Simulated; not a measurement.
Born–Oppenheimer molecular dynamics of CH₆AlFSi₂ (11 atoms, charge 0, multiplicity 1). It goes on from the last frame of an earlier run, with new velocities.

Level of theory: RKS PBE/STO-3G.

```json
{
  "ensemble": "NVE (velocity Verlet)",
  "time step": "0.5 fs",
  "steps asked": "400",
  "starting velocities drawn for": "500 K",
  "seed": "594763"
}
```

First frame:

```xyz
11
Properties=species:S:1:pos:R:3
F 2.094 -2.582 1.132
Al 1.217 -1.400 0.363
Si 0.404 0.557 1.194
C -0.689 0.684 -0.368
Si -0.337 -0.984 -1.239
H -0.374 -0.062 2.247
H 1.263 1.620 1.390
H -1.742 0.802 -0.174
H -0.390 1.617 -0.961
H -0.195 -0.696 -2.655
H -1.666 -1.418 -1.090
```

(1) What does the run give?

(2) What happens to the structure?

(3) How do temperature and energy run in time?

Answers

(1) The run went to its last step.

- steps done: 400
- time covered: 200 fs
- mean temperature over the second half: 645 K
- spread of the potential energy over the second half: 14.4 meV per atom
- mean potential energy of the second half above the start: -15.3 meV per atom

The conserved energy stayed within 0.36 meV per atom of its start (net change 0.11 meV per atom), so the integration is sound. A run of 0.2 ps of so small a system gives no equilibrium averages. Limits of this set-up: minimal basis.

(2) The same pairs are bonded in the first frame and the last. Pairs count as bonded within 1.25 times the sum of covalent radii (0.12 Å more for H–H). The details hang on the random start.

(3) 
| time (fs) | T (K) | potential energy less start (eV) | conserved less start (meV/atom) |
| --- | --- | --- | --- |
| 0 | 500 | 0.000 | 0.00 |
| 10 | 741 | -0.279 | 0.10 |
| 20 | 556 | -0.064 | 0.05 |
| 30 | 593 | -0.106 | 0.26 |
| 40 | 843 | -0.399 | -0.01 |
| 50 | 604 | -0.119 | 0.23 |
| 60 | 620 | -0.139 | 0.09 |
| 70 | 620 | -0.137 | 0.25 |
| 80 | 715 | -0.249 | 0.11 |
| 90 | 390 | 0.131 | 0.24 |
| 100 | 881 | -0.443 | -0.02 |
| 110 | 331 | 0.200 | 0.31 |
| 120 | 680 | -0.209 | 0.07 |
| 130 | 584 | -0.096 | 0.19 |
| 140 | 698 | -0.231 | -0.10 |
| 150 | 660 | -0.186 | 0.09 |
| 160 | 700 | -0.233 | 0.06 |
| 170 | 455 | 0.053 | 0.13 |
| 180 | 764 | -0.309 | -0.08 |
| 190 | 774 | -0.320 | -0.04 |
| 200 | 492 | 0.011 | 0.11 |

Time of the run: 10 min on 1 thread of Arm Neoverse V2, with other jobs on the host, peak memory 0.083 GiB.
